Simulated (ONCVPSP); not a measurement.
## Pseudopotentials across the periodic table

Generated with ld1.x 7.5 (TM, RRKJ, ultrasoft, PAW), atompaw 4.2 or ONCVPSP 4.0.1. The cutoff is in Ry: for ld1.x and atompaw files where the sum of valence levels is converged to 10 mRy in a Bessel basis, for ONCV files where the hardest occupied wave has 1 mHa per electron of residual kinetic energy. The error is the largest all-electron minus pseudo excitation energy over each file’s own test configurations (ionisations up to +4, promotions, holes and added fractions of an electron), all of which were solved. The labels leave out finer settings (local radius, basis sizes, second energies), which also bear on the numbers. Spin-polarised tests are not counted. The rows are a selection from randomly drawn settings: files with unsolved tests, undetermined cutoffs or missed reference levels are left out.

A true bound ghost makes a file unfit for plane-wave use even where its test errors are small: the radial tests pick states by their node count and pass the ghost by.

```tsv
element	potential	cutoff (Ry)	largest error (meV)	bound ghosts
O	ONCV, PBEsol, non-relativistic, rc 0.65/2.05 (sp), local s, core correction no, reference 2s2 2p4, qcut 11.3/7.5, projectors 0/2	84	+2713	none
Ru	ONCV, Wu-Cohen, non-relativistic, rc 1.70/1.65/1.50 (spd), local smoothed, core correction yes, reference 4s2 4p6 4d7 5p1, qcut 9.2/9.8/7.4, projectors 2/2/2	53	+0.4	none
I	ONCV, LDA (Perdew-Zunger), fully relativistic, rc 1.40/1.85/1.40 (spd), local s, core correction no, reference 4d10 5s2 5p5, qcut 4.7/3.6/12.4, projectors 0/2/2	105	-275	none
Gd	ONCV, PBEsol, scalar-relativistic, rc 3.70/4.00/3.10/4.20 (spdf), local smoothed, core correction yes, reference 5d1 6s1.5 6p0.5, qcut 1.9/2.3/4.9/3, projectors 2/2/1/3	14	+25	none
Ir	ONCV, PBE, scalar-relativistic, rc 1.85/1.40/1.85 (spd), local smoothed, core correction no, reference 5s2 5p6 5d8 6s1, qcut 5.6/7.9/8.4, projectors 2/2/2	50	-4.7	s
Pb	ONCV, PBEsol, scalar-relativistic, rc 1.30/1.75/1.95 (spd), local smoothed, core correction yes, reference 5s2 5p6 5d10 6s2 6p1, qcut 7.8/6.2/9.8, projectors 2/2/3	53	-24	none
Po	ONCV, PBE, scalar-relativistic, rc 1.60/2.00/1.10 (spd), local smoothed, core correction yes, reference 5d10 6s2 6p4, qcut 3.6/4.2/8.8, projectors 2/3/3	165	-193	s, p, d
```

Problem. Fill in the row for N: ONCV, PBE, scalar-relativistic, rc 1.00/1.65/1.25 (spd), local smoothed, core correction yes, reference 2s1 2p4, qcut 6.1/10.6/6.5, projectors 1/1/1.

Solution. cutoff 136 Ry, largest error +974 meV, bound ghosts: none.

Problem. Fill in the row for Te: ONCV, PBEsol, scalar-relativistic, rc 1.15/1.50/1.55 (spd), local smoothed, core correction yes, reference 4s2 4p6 4d10 5s2 5p3, qcut 10.1/10.6/8.9, projectors 2/2/2.

Solution. cutoff 85 Ry, largest error -13 meV, bound ghosts: none.

Timing: 9 timed runs behind this took 2 to 9 s of wall time each (median 5.1 s), on one thread (processor not recorded).
